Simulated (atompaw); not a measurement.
# Pr: PAW (atompaw) pseudisation with PBE, scalar-relativistic reference atom.

Pr (Z = 59), PAW, made with atompaw 4.2.0.5 (PBE, scalar-relativistic). Core [Xe], reference 4f2 5d1 6s2 6p0. Waves: 6s (bound): rc 3.00 bohr; 6s channel at 0.15 Ry: rc 3.00 bohr; 6p (bound, empty): rc 3.00 bohr; 6p channel at 0.3 Ry: rc 3.00 bohr; 5d (bound): rc 3.00 bohr; 5d channel at 0.65 Ry: rc 3.00 bohr; 4f (bound): rc 1.40 bohr; 4f channel at 0.3 Ry: rc 1.40 bohr. Local part: bessel scheme, radius 2.95 bohr. Core correction: smooth core density matched at 1.65 bohr. Augmentation charge: sinc compensation charge, radius 2.50 bohr; PAW radius 3.00 bohr; waves and projectors: custom rrkj vanderbiltortho.

All-electron outer shells of the reference configuration (PBE, scalar-relativistic, ld1.x):

```
shell  level (eV)  outermost node (bohr)  outermost maximum (bohr)
   5s      -42.17                   0.73                      1.33
   5p      -23.97                   0.79                      1.51
   4f       -6.22                      –                      0.68
   6s       -3.81                   1.78                      3.66
   5d       -3.00                   0.90                      2.11
   6p       -1.34                   2.11                      4.82
```

Does the generator finish with these settings?

Yes, a potential is produced.

Estimate the cutoffs (Ry, on a coarse ladder) from which the occupation-weighted sum of valence levels, in a spherical-Bessel basis at the reference potential, stays within 10 and 1 mRy of its value at 400 Ry.

70 Ry and 100 Ry.

What does a ghost test show?

Ghost states, extra bound levels that the all-electron valence spectrum of the same l lacks: p at -74.5 eV, s at -24.5 eV. A true bound ghost makes a file unfit for plane-wave use.

Is the overlap operator S = 1 + Σ q|β⟩⟨β| positive definite (Bessel basis up to 400 Ry)?

Barely: its lowest eigenvalue is 0.000 (p channel).

Which valence shell sets the plane-wave cutoff?

4f: its level needs 100 Ry to come within 1 mRy, against 10 Ry for 5d.

Time and hardware: the atompaw run behind this took 12 s on one thread (processor not recorded).
